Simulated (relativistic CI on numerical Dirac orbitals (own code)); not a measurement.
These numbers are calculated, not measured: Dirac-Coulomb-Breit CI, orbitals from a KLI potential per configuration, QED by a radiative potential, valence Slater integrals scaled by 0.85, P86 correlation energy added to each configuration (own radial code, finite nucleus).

Configuration list (outside the closed core [Rn]): 7s, 6d, 7p, 8s, 7d, 5f, 8p, 9s, 7f, 8d, 9p, 6f, 10s, 9d, 5g, 11s. Levels of other configurations are missing.

Correlation outside the listed configurations is missing or only estimated: errors of thousands of cm⁻¹ between configurations and terms are usual at this charge. Rates and lifetimes follow the computed energies and can be off by large factors. The fine structure of a lone outer electron comes out too small, for d and f at times inverted, and misplaced configurations move strength between like terms. 12 of the 12 excited levels that our extract of the measured tables holds in this range could be paired (the sources list more); they are missed by 1587 cm⁻¹ on average and 2573 at most, and levels without a partner can miss by more.

Outline of the computed level scheme of Ra II. Lowest level of each configuration: 7s 2S_1/2 at 0.0000 eV; 6d 2D_3/2 at 1.4670 eV; 7p 2P°_1/2 at 2.5329 eV; 8s 2S_1/2 at 5.1168 eV; 7d 2D_3/2 at 5.7395 eV; 8p 2P°_1/2 at 6.0495 eV; 5f 2F°_7/2 at 6.1779 eV; 9s 2S_1/2 at 7.0603 eV; 8d 2D_3/2 at 7.3724 eV.

Some strong electric-dipole decays among the lowest 15 levels: 7p 2P°_3/2 → 7s 2S_1/2 (2.0e+08 s⁻¹); 7d 2D_5/2 → 7p 2P°_3/2 (2.0e+08 s⁻¹); 7d 2D_3/2 → 7p 2P°_1/2 (1.9e+08 s⁻¹); 7p 2P°_1/2 → 7s 2S_1/2 (1.3e+08 s⁻¹); 8s 2S_1/2 → 7p 2P°_3/2 (1.1e+08 s⁻¹); 8d 2D_3/2 → 7p 2P°_1/2 (8.4e+07 s⁻¹); 8d 2D_5/2 → 7p 2P°_3/2 (7.8e+07 s⁻¹); 8s 2S_1/2 → 7p 2P°_1/2 (6.2e+07 s⁻¹).

Rates of lines that live on the mixing of spin multiplicities can be off by large factors.

Run time: a run of the calculation behind this took 2.4 s (wall time) on one thread of Arm Neoverse V1. The host was shared with other jobs, which can slow a run.
